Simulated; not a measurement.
C4H6CrN6, that is trans-[Cr(NH3)2(CN)4]- with one electron fewer. Total charge 0; triplet. Geometry PBE-D4/def2-SVP; atoms count from 1.

```xyz
17

Cr    0.000    0.000    0.000
N    -1.143    1.410    1.016
H    -1.271    2.253    0.440
H    -0.678    1.682    1.893
H    -2.071    1.026    1.244
N     1.144   -1.409   -1.017
H     2.080   -1.033   -1.224
H     0.691   -1.662   -1.906
H     1.251   -2.262   -0.451
C     1.424    0.110    1.401
N     2.257    0.189    2.240
C    -1.426   -0.113   -1.399
N    -2.261   -0.190   -2.236
C     0.897    1.463   -1.029
N     1.426    2.331   -1.638
C    -0.896   -1.464    1.029
N    -1.424   -2.333    1.636
```

The name describes the quartet; other states may take another shape.

(1) Estimate the Mulliken populations from the PBE0/def2-TZVPD orbitals of the program.

(2) Where does the spin sit?

(3) And the Mayer bond orders between heavy atoms (over 0.3)?

Answers

(1) 
```csv
atom,charge (e),spin (α − β),d electrons
Cr1,-0.32,2.69,4.25
N2,-0.38,-0.10,–
H3,0.31,0.01,–
H4,0.25,0.01,–
H5,0.33,0.01,–
N6,-0.38,-0.10,–
H7,0.33,0.01,–
H8,0.25,0.01,–
H9,0.31,0.01,–
C10,0.15,-0.17,–
N11,-0.33,0.04,–
C12,0.15,-0.17,–
N13,-0.33,0.04,–
C14,0.16,-0.17,–
N15,-0.33,0.04,–
C16,0.15,-0.17,–
N17,-0.33,0.04,–
```
Mulliken values depend strongly on the basis. With diffuse functions, as here, like atoms can get unlike values, and bond orders can come out too low or too high.

(2) Summed by element: Cr 2.69, N -0.05, H 0.04, C -0.68, of 2 unpaired in all. Largest on single atoms: Cr1 2.69, C16 -0.17, C14 -0.17.

(3) Cr1–N2 0.60 (2.08 Å); Cr1–N6 0.60 (2.08 Å); Cr1–C10 0.81 (2.00 Å); Cr1–C12 0.81 (2.00 Å); Cr1–C14 0.80 (2.00 Å); Cr1–C16 0.80 (2.00 Å); C10–N11 2.33 (1.18 Å); C12–N13 2.33 (1.18 Å); C14–N15 2.33 (1.18 Å); C16–N17 2.33 (1.18 Å).
